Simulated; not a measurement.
A set of 12 reactions (ligand exchange), with CCSD(T)/CBS values in kJ/mol:

```
                                                                         reaction      ΔE
                       `B[SiH](N)[SiH2]F` + `CSC=N` → `BN=CSC` + `N[SiH2][SiH2]F`  -133.8
                            `CSC[SiH2]O` + `C[SiH2]N` → `C[SiH2]N[SiH2]O` + `CSC`   -75.2
                       `CSC[SiH2]O` + `[NH2][AlH2]` → `O[SiH2][NH][AlH2]` + `CSC`   -67.8
                  `N[Si@H](F)S[Si@@H](N)O` + CH₃OH → `CO[SiH](N)O` + `N[SiH](F)S`   -34.6
`C[O][In]([OH])[O][SiH3]` + `[OH][MgH]` → `[MgH][O][SiH3]` + `C[O][In]([OH])[OH]`   -19.4
                          `B[O][AlH][CH2]S` + H₂Se → `B[SeH]` + `[OH][AlH][CH2]S`    44.1
 `C=C=C([SiH3])[SiH3]` + `[NH2][AlH][OH]` → `[OH][AlH][NH][SiH3]` + `C=C=C[SiH3]`   -33.6
                             `O[SiH]([SiH3])S` + `CCN` → `CCN[SiH3]` + `O[SiH2]S`   -51.8
                      `[SiH3]SS[SiH3]` + `O[SiH3]` → `[SiH3]O[SiH3]` + `[SiH3]SS`   -42.6
                `BC([SiH3])Br` + `C=CN[SiH2]Cl` → `C=CN([SiH3])[SiH2]Cl` + `BCBr`   -45.0
                       `C[S][AlH2]` + `C1N[SiH2]1` → `[AlH2][N]1C[SiH2]1` + CH₃SH    -1.8
              `F[SiH2]C1C[SiH2]1` + `C[SiH2]O` → `C[SiH2]O[SiH2]F` + `C1C[SiH2]1`  -109.2
```

Calculated with an electronic-structure code (gas phase, PBE0-D4/def2-TZVP geometries, no zero-point term in ΔE). CBS: MP2 limit from def2 TZ/QZ plus the TZ coupled-cluster correction, frozen cores. This one scheme is used for every species. Functionals use def2-TZVPP. def2 core potentials past Kr. For Br, In, Mg, Se outer-core shells are correlated without core-valence functions, which leaves a few kJ/mol of doubt a bond. Scalar relativity is left out up to krypton. One conformer a species, not always the lowest. Close contacts that the SMILES don't draw, and that count in the energies: Br···B 2.32 Å in `BCBr`.

(1) Give the mean, mean absolute and largest difference (level minus CCSD(T)/CBS, kJ/mol) for: r2SCAN-D4, PBE0-D4, ωB97X-V, B2PLYP, PBE, PBE0, HF/def2-TZVPP, SCS-MP2/def2-TZVPP, CCSD/def2-TZVPP, CCSD(T)/def2-TZVPP, HF/def2-QZVPP, SCS-MP2/def2-QZVPP, MP2/CBS(def2), CCSD/CBS(def2). (Estimate.)

The largest T1 diagnostic in the set is 0.017, for `C[O][In]([OH])[OH]` (customary mark 0.02).

CCSD(T)/CBS is a level of theory with its own doubt, and the functionals carry their triple-zeta basis error, so these figures describe this set and don't rank the functionals.

## Answers

(1) The calculation gave: 
```tsv
level	mean	mean absolute	largest
r2SCAN-D4	1.2	3.1	-9.5
PBE0-D4	5.2	6.2	13.2
ωB97X-V	0.7	2.0	6.8
B2PLYP	-3.4	5.5	-11.2
PBE	5.7	9.4	18.7
PBE0	3.6	5.4	12.3
HF/def2-TZVPP	-9.4	17.1	-31.2
SCS-MP2/def2-TZVPP	-4.5	5.3	-11.4
CCSD/def2-TZVPP	-3.0	4.5	-9.2
CCSD(T)/def2-TZVPP	-1.5	1.9	-3.7
HF/def2-QZVPP	-10.3	18.2	-33.0
SCS-MP2/def2-QZVPP	-3.9	4.6	-11.3
MP2/CBS(def2)	-0.9	3.4	-8.4
CCSD/CBS(def2)	-1.4	3.1	-6.2
```

Wall times of runs on species here (3 to 14 atoms): PBE0-D4/def2-TZVPP single point (46 runs), 0.35 to 12 s each on 2 to 4 threads, plus one NVIDIA H100 GPU for 3 of the runs; r2SCAN-D4/def2-TZVPP single point (46 runs), 0.65 to 15 s each on 2 to 4 threads, plus one NVIDIA H100 GPU for 3 of the runs; CCSD(T)/def2-QZVPP single point (8 runs), 4.5 s to 3.2 min each on 2 to 4 threads, plus one NVIDIA H100 GPU for 2 of the runs; MP2/def2-QZVPP single point (38 runs), 4.1 to 50 s each on 2 to 4 threads, plus one NVIDIA H100 GPU for 5 of the runs; CCSD(T)/def2-TZVPP single point (46 runs), 0.95 s to 6.1 min each on 2 to 4 threads, plus one NVIDIA H100 GPU for 6 of the runs; PBE0-D4/def2-TZVP vibrational analysis (35 runs), 4.2 s to 5 min each on 2 to 4 threads. They ran on various AMD EPYC, Arm Neoverse and Intel Xeon processors (where recorded). Some hosts and some GPUs were shared, so the times are rough. The program was a development build.
